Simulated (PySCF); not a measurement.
## Two-component Hartree-Fock for Pa⁸²⁺ (protactinium, charge +82)

Start: [He] 2s2 2p5; 2p1/2 filled at m_j = +1/2; 2p3/2 filled at m_j = -3/2, -1/2, +1/2, +3/2. Calculated with PySCF 2.14 in an even-tempered Gaussian basis (16 s from 78 bohr⁻², ratio 2.4; 14 p from 100 bohr⁻², ratio 2.4; 5 d from 340 bohr⁻², ratio 2.6; 4 f from 510 bohr⁻², ratio 2.6): generalised Hartree-Fock with the X2C-1e Hamiltonian and a Gaussian nucleus; one run each with spin-orbit coupling (SO) screened by Boettger's factors, then bare. This is a chosen level, not necessarily the ground level.

```json
{"spinor shell": "1s1/2", "electrons": "2", "ε, screened SO (eV)": "-122332.5", "ε, bare SO (eV)": "-122332.2", "weight of nominal j (bare SO)": "1.000", "rms radius, bare SO (bohr)": "0.0155"}
{"spinor shell": "2s1/2", "electrons": "2", "ε, screened SO (eV)": "-29533.4", "ε, bare SO (eV)": "-29533.4", "weight of nominal j (bare SO)": "1.000", "rms radius, bare SO (bohr)": "0.0617"}
{"spinor shell": "2p1/2", "electrons": "1", "ε, screened SO (eV)": "-28965.1", "ε, bare SO (eV)": "-29049.1", "weight of nominal j (bare SO)": "1.000", "rms radius, bare SO (bohr)": "0.0513"}
{"spinor shell": "2p3/2", "electrons": "4", "ε, screened SO (eV)": "-25152.3", "ε, bare SO (eV)": "-25132.5", "weight of nominal j (bare SO)": "1.000", "rms radius, bare SO (bohr)": "0.0604"}
```

| quantity | screened SO | bare SO |
| --- | --- | --- |
| E (hartree) | -16651.92611 | -16652.06816 |
| M_J | 1/2 | 1/2 |
| ⟨J²⟩ | 0.750 | 0.750 |
| ⟨L²⟩ | 2.046 | 2.048 |
| ⟨S²⟩ | 0.796 | 0.798 |

Each row is a mean over spinors that exchange with the open shell spreads, by up to 26.855 eV (2p3/2).

Breit and QED terms are absent; they matter most for the inner s and p1/2 levels.

Densities and radii are taken from the X2C orbitals without a picture-change correction, which distorts them close to the nucleus.
